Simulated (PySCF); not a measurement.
What settings do to a single point of TlI3

The sound run of TlI3 (singlet) uses PySCF 2.14.0, RKS BP86, Tl def2-SVP with ECP60, I def2-SVP with ECP28; non-relativistic Hamiltonian with scalar-relativistic core potentials where named; density fitting; no spin-orbit coupling, grid (50, 194), threshold 1e-8 Eh and 55 cycles, at the relaxed geometry:

```xyz
4

Tl    0.0899    0.0000    0.0000
I    -1.2910    0.0000    2.3962
I    -1.2910    0.0000   -2.3962
I     2.8577    0.0000    0.0000
```

There Tl1 has a Mulliken charge of 0.34 e and the dipole about the centre of mass is 0.01 D. Each run below changes one thing and starts from free metal ions and neutral atoms unless it says otherwise; with 55 cycles, smearing, a level shift and second-order steps follow where DIIS fails, and their cycles count. Energy shifts count from the sound run.

| change | outcome | cycles | energy shift (eV) | largest force component (eV/Å) | charge on Tl1 (e) | dipole about the centre of mass (D) |
| --- | --- | --- | --- | --- | --- | --- |
| threshold 1e-05 | converged | 7 | 0.0004 | 0.04 | 0.34 | 0.14 |
| start from the bare core Hamiltonian, limit 59 cycles | converged | 14 | 0.0000 | 0.01 | 0.34 | 0.01 |
| grid (15, 26) | converged | 9 | 3.64 | 0.61 | 0.32 | 0.39 |

(1) How does the run with this change end: all coordinates × 1.05?

Unsound on purpose, so not properties of the compound: grid (15, 26).

Forces carry noise of the integration grid, about 0.01 to 0.03 eV/Å.

Answers

(1) outcome converged, cycles 9, energy shift (eV) 0.17, largest force component (eV/Å) 0.74, charge on Tl1 (e) 0.39, dipole about the centre of mass (D) 0.01.

Timing: 6 timed runs behind this (inputs of 4 atoms) took 5.7 to 57 s of wall time each (median 7.1 s), on 2 threads of Arm Neoverse V1. The hosts were shared with other jobs.
